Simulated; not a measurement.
`[SiH3][SnH2][SiH3]` + `C#C[SiH](F)F` → `[SiH3][SnH3]` + `F[SiH](F)C#C[SiH3]`  (redistribution)

Computed with an electronic-structure code on PBE0-D4/def2-TZVP structures; ΔE is electronic, products minus reactants. CCSD(T)/CBS adds triple-zeta CCSD(T) − MP2 to the extrapolated MP2 energy (def2 sets, frozen cores). Functionals use def2-TZVPP. B3LYP here is the variant with VWN-RPA as its local correlation; programs differ in this. HSE06 is defined as in plane-wave codes. def2 core potentials past Kr. For Sn outer-core shells are correlated without core-valence functions, which leaves a few kJ/mol of doubt a bond.

```tsv
level	ΔE (kcal/mol)	difference from CCSD(T)/CBS
LDA (SPW92)	0.2	0.3
PBE-D4	0.7	0.8
revPBE-D4	0.1	0.2
BLYP-D4	-1.2	-1.1
r2SCAN-D4	-1.1	-1.0
B97M-V	-3.2	-3.1
PBE0-D4	0.5	0.6
B3LYP-D4	-1.2	-1.1
r2SCANh-D4	-0.9	-0.8
r2SCAN0-D4	-0.7	-0.6
BHLYP-D4	-1.4	-1.3
CAM-B3LYP-D4	-2.0	-1.9
ωB97X-V	-1.2	-1.1
ωB97M-V	-1.3	-1.2
PBE	0.3	0.4
revPBE	0.1	0.2
BLYP	-1.8	-1.7
r2SCAN	-1.1	-1.0
PBE0	0.1	0.2
B3LYP	-1.8	-1.7
r2SCANh	-1.0	-0.9
r2SCAN0	-0.8	-0.7
HSE06	0.1	0.2
BHLYP	-2.5	-2.4
CAM-B3LYP	-2.5	-2.4
LC-ωPBE	-0.8	-0.7
RPA@PBE/def2-TZVPP	-2.1	-2.0
HF/def2-SVP	-3.0	-2.9
MP2/def2-SVP	-1.8	-1.7
CCSD/def2-SVP	-1.0	-0.9
CCSD(T)/def2-SVP	-1.1	-1.0
HF/def2-TZVPP	-3.8	-3.7
SCS-MP2/def2-TZVPP	-2.6	-2.5
CCSD/def2-TZVPP	-1.5	-1.4
CCSD(T)/def2-TZVPP	-1.4	-1.3
HF/def2-QZVPP	-4.0	-3.9
SCS-MP2/def2-QZVPP	-1.9	-1.8
HF/CBS(def2)	-4.0	-3.9
MP2/CBS(def2)	-0.3	-0.2
CCSD/CBS(def2)	-0.2	-0.1
CCSD(T)/CBS	-0.1	0
```

Largest T1 diagnostic among the species: 0.013.

At CCSD(T), def2-SVP lies −1.0 kcal/mol from the extrapolated value and def2-TZVPP −1.3 kcal/mol. In def2-TZVPP, CCSD(T) changes the Hartree–Fock value by +2.4 kcal/mol (the triples alone add +0.1 kcal/mol) and MP2 changes it by +2.2 kcal/mol. Leaving LDA and LC-ωPBE aside and taking each functional with its dispersion term where it has one, the values spread over 3.9 kcal/mol, from B97M-V to PBE-D4.

CCSD(T)/CBS has its own doubt, a few kJ/mol and more with outer-core shells, so smaller differences from it don't rank the levels.

Wall-clock times of runs on species here (7 to 11 atoms): revPBE-D4/def2-TZVPP single point (4 runs), 1.2 to 2.8 s each; PBE0-D4/def2-TZVPP single point (4 runs), 2 to 4 s each; CAM-B3LYP-D4/def2-TZVPP single point (4 runs), 2.4 to 4.8 s each; r2SCAN0-D4/def2-TZVPP single point (4 runs), 2.9 to 7 s each; wB97M-V/def2-TZVPP single point (4 runs), 7 to 18 s each; PBE0-D4/def2-TZVP vibrational analysis (4 runs), 67 s to 2.1 min each. They ran on 2 to 4 threads of Arm Neoverse V2 (where recorded). Some hosts were shared with other jobs. The program was a development build.
